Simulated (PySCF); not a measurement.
Series: O-capped tin trimers [(RSn)3O(OH)3(HCO2)3]+. Isolated molecules, 0 K electronic values unless said otherwise. Each species was relaxed from one start; no search for lower structures was made at this level. In the def2 sets, heavy atoms carry core potentials.

These are B3LYP-D3(BJ)/def2-SVP // PBE0-D3(BJ)/def2-SVP run with PySCF values and carry that method's errors. B3LYP has the VWN-RPA correlation part, as in Gaussian. Delta-SCF ions had no search for a lower state. 

| species | vertical electron affinity (Delta-SCF) (eV) | HOMO (eV) | S1 oscillator strength | LUMO (eV) |
|---|---|---|---|---|
| R = CH3 | 2.98 | (withheld) | 0.000 | -4.43 |
| R = i-C3H7 ([(i-C3H7Sn)3O(OH)3(HCO2)3]+) | 3.02 | -10.48 | (withheld) | -4.37 |
| R = CF3 | (withheld) | -11.94 | 0.001 | -5.53 |
| R = CF3CH2 ([(CF3CH2Sn)3O(OH)3(HCO2)3]+) | 3.39 | -11.72 | (withheld) | -4.84 |

### Question
What belongs in the gaps?

### Answer

- R = CH3, HOMO (eV): -11.27
- R = i-C3H7 ([(i-C3H7Sn)3O(OH)3(HCO2)3]+), S1 oscillator strength: 0.091
- R = CF3, vertical electron affinity (Delta-SCF) (eV): 4.02
- R = CF3CH2 ([(CF3CH2Sn)3O(OH)3(HCO2)3]+), S1 oscillator strength: 0.003
